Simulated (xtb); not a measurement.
xtb input (GFN1-xTB):

```bash
xtb mol.xyz --gfn 1 --sp --chrg 1 --uhf 0
```
mol.xyz:
```
3

Ga     0.00000000     0.00000000     0.00000000
H     -0.00000000    -0.00000000    -1.52926086
H      0.00000000     0.00000000     1.52926086
```

Output:

```
           -------------------------------------------------
          |                Calculation Setup                |
           -------------------------------------------------

           -------------------------------------------------
          |                 G F N 1 - x T B                 |
           -------------------------------------------------

        Reference                      10.1021/acs.jctc.7b00118
      * Hamiltonian:
        H0-scaling (s, p, d)           1.850000    2.250000    2.000000
        zeta-weighting                 0.000000
      * Dispersion:
        s8                             2.400000
        a1                             0.630000
        a2                             5.000000
        s9                             0.000000
      * Repulsion:
        kExp                           1.500000
        rExp                           1.000000
      * Coulomb:
        alpha                          2.000000
        third order                    atomic
        anisotropic                    false
      * Halogen bond correction:
        rad-scale                      1.300000
        damping                        0.440000

          ...................................................
          :                      SETUP                      :
          :.................................................:
          :  # basis functions                  14          :
          :  # atomic orbitals                  13          :
          :  # shells                            7          :
          :  # electrons                         4          :
          :  # halogen bonds                     0          :
          :  max. iterations                   250          :
          :  Hamiltonian                  GFN1-xTB          :
          :  restarted?                      false          :
          :  GBSA solvation                  false          :
          :  PC potential                    false          :
          :  electronic temp.          300.0000000     K    :
          :  accuracy                    1.0000000          :
          :  -> integral cutoff          0.2500000E+02      :
          :  -> integral neglect         0.1000000E-07      :
          :  -> SCF convergence          0.1000000E-05 Eh   :
          :  -> wf. convergence          0.2000000E-04 e    :
          :  Broyden damping             0.4000000          :
          :  net charge                          1          :
          :  unpaired electrons                  0          :
          ...................................................

 iter      E             dE          RMSdq      gap      omega  full diag
   1     -1.8912903 -0.189129E+01  0.256E+00    6.09       0.0  T
   2     -1.9084755 -0.171852E-01  0.183E-01    5.70       1.0  T
   3     -1.9085680 -0.925146E-04  0.265E-02    5.67       2.2  T
   4     -1.9085680  0.505544E-07  0.651E-03    5.67       8.9  T
   5     -1.9085681 -0.101890E-06  0.502E-05    5.67    1150.4  T
   6     -1.9085681 -0.547429E-11  0.258E-06    5.67   22347.6  T

   *** convergence criteria satisfied after 6 iterations ***

         #    Occupation            Energy/Eh            Energy/eV
      -------------------------------------------------------------
         1        2.0000           -0.8142536             -22.1570
         2        2.0000           -0.7125881             -19.3905 (HOMO)
         3                         -0.5040962             -13.7172 (LUMO)
         4                         -0.4465066             -12.1501
         5                         -0.4465066             -12.1501
         6                         -0.3794692             -10.3259
         7                         -0.3794692             -10.3259
       ...                                ...                  ...
        13                          0.9338798              25.4122
      -------------------------------------------------------------
                  HL-Gap            0.2084920 Eh            5.6734 eV
             Fermi-level           -0.6083422 Eh          -16.5538 eV

 SCC (total)                   0 d,  0 h,  0 min,  0.003 sec
 SCC setup                      ...        0 min,  0.000 sec (  4.756%)
 Dispersion                     ...        0 min,  0.000 sec (  1.995%)
 classical contributions        ...        0 min,  0.000 sec (  1.120%)
 integral evaluation            ...        0 min,  0.000 sec ( 15.678%)
 iterations                     ...        0 min,  0.001 sec ( 39.414%)
 molecular gradient             ...        0 min,  0.000 sec ( 13.622%)
 printout                       ...        0 min,  0.000 sec (  6.336%)

         :::::::::::::::::::::::::::::::::::::::::::::::::::::
         ::                     SUMMARY                     ::
         :::::::::::::::::::::::::::::::::::::::::::::::::::::
         :: total energy              -1.894320251080 Eh    ::
         :: gradient norm              0.003602041043 Eh/a0 ::
         :: HOMO-LUMO gap              5.673354887159 eV    ::
         ::.................................................::
         :: SCC energy                -1.908568085249 Eh    ::
         :: -> electrostatic           0.122394754394 Eh    ::
         :: repulsion energy           0.014522964488 Eh    ::
         :: dispersion energy         -0.000275130319 Eh    ::
         :: halogen bond corr.         0.000000000000 Eh    ::
         :: add. restraining           0.000000000000 Eh    ::
         :: total charge               1.000000000000 e     ::
         :::::::::::::::::::::::::::::::::::::::::::::::::::::

           -------------------------------------------------
          |                Property Printout                |
           -------------------------------------------------

    * Orbital Energies and Occupations

         #    Occupation            Energy/Eh            Energy/eV
      -------------------------------------------------------------
         1        2.0000           -0.8142536             -22.1570
         2        2.0000           -0.7125881             -19.3905 (HOMO)
         3                         -0.5040962             -13.7172 (LUMO)
         4                         -0.4465066             -12.1501
         5                         -0.4465066             -12.1501
         6                         -0.3794692             -10.3259
         7                         -0.3794692             -10.3259
         8                         -0.3794692             -10.3259
         9                         -0.3794692             -10.3259
        10                         -0.2983819              -8.1194
        11                         -0.2974797              -8.0948
        12                         -0.0243924              -0.6638
        13                          0.9338798              25.4122
      -------------------------------------------------------------
                  HL-Gap            0.2084920 Eh            5.6734 eV
             Fermi-level           -0.6083422 Eh          -16.5538 eV

  Mulliken/CM5 charges         n(s)   n(p)   n(d)
     1Ga    0.83626  0.71668   1.454  0.710  0.000
     2H     0.08187  0.14166   0.918  0.000  0.000
     3H     0.08187  0.14166   0.918  0.000  0.000

Wiberg/Mayer (AO) data.
largest (>0.10) Wiberg bond orders for each atom

 ---------------------------------------------------------------------------
     #   Z sym  total        # sym  WBO       # sym  WBO       # sym  WBO
 ---------------------------------------------------------------------------
     1  31 Ga   1.709 --     3 H    0.855     2 H    0.855
     2   1 H    0.994 --     1 Ga   0.855     3 H    0.139
     3   1 H    0.994 --     1 Ga   0.855     2 H    0.139
 ---------------------------------------------------------------------------
Note: The following floating-point exceptions are signalling: IEEE_DENORMAL
normal termination of xtb

Topologies differ in total number of bonds
Writing topology from bond orders to xtbtopo.mol

 dipole moment from electron density (au)
     X       Y       Z
  -0.0000   0.0000   0.0000  total (Debye):    0.000

           -------------------------------------------------
          | TOTAL ENERGY               -1.894320251080 Eh   |
          | GRADIENT NORM               0.003602041043 Eh/α |
          | HOMO-LUMO GAP               5.673354887159 eV   |
           -------------------------------------------------

------------------------------------------------------------------------
------------------------------------------------------------------------
 total:
 SCF:
```
